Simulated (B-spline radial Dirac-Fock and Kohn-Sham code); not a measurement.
**Binding energies of Se⁶⁺**

System: selenium as Se⁶⁺ in the configuration [Ar] 3d10, inside a Watson sphere of charge -6 and radius 2 Å (a model of the Madelung potential; inside it an electron's potential energy is raised by 43.2 eV); nuclear rms radius 4.14 fm (A = 80).

Method: Dirac-Fock ΔSCF + Breit + QED. Computed with a radial atomic solver. The model has no electron correlation. Energies are counted from the vacuum level.

All terms are in eV, carry their sign (relaxation lowers the binding energy) and add up to the binding energy; ⟨r⟩ is the mean radius of the orbital in the initial state.

| subshell | −ε (Koopmans) | relaxation | Breit | self-energy | vacuum polarisation | binding energy | ⟨r⟩ (bohr) |
| --- | --- | --- | --- | --- | --- | --- | --- |
| 1s | 12791.8 | -46.77 | -18.33 | -9.92 | 1.00 | 12717.8 | 0.044 |
| 2s | 1742.1 | -21.50 | -1.39 | -1.08 | 0.10 | 1718.2 | 0.195 |
| 2p1/2 | 1561.3 | -23.76 | -2.42 | 0.11 | -0.01 | 1535.2 | 0.168 |
| 2p3/2 | 1519.1 | -23.33 | -1.59 | 0.02 | -0.01 | 1494.2 | 0.172 |
| 3s | 294.1 | -4.03 | -0.16 | -0.18 | 0.02 | 289.8 | 0.571 |
| 3p1/2 | 230.7 | -4.02 | -0.29 | 0.01 | 0.00 | 226.4 | 0.579 |
| 3p3/2 | 224.5 | -3.85 | -0.16 | 0.00 | 0.00 | ? | 0.588 |
| 3d3/2 | 114.9 | -3.98 | -0.04 | 0.01 | 0.00 | 110.9 | 0.609 |
| 3d5/2 | 113.9 | -3.91 | 0.01 | 0.01 | 0.00 | 110.0 | 0.613 |

**Question.** Which binding energy belongs in the row of 3p3/2?

**Answer.** 220.5 eV, the sum of the terms in that row (to rounding).

For the deepest level, K (1s), the Breit terms make up -0.144 % of the binding energy, QED -0.070 % and orbital relaxation -0.368 %.

Spin-orbit splittings: 2p 41.02 eV, 3p 5.97 eV, 3d 0.87 eV.
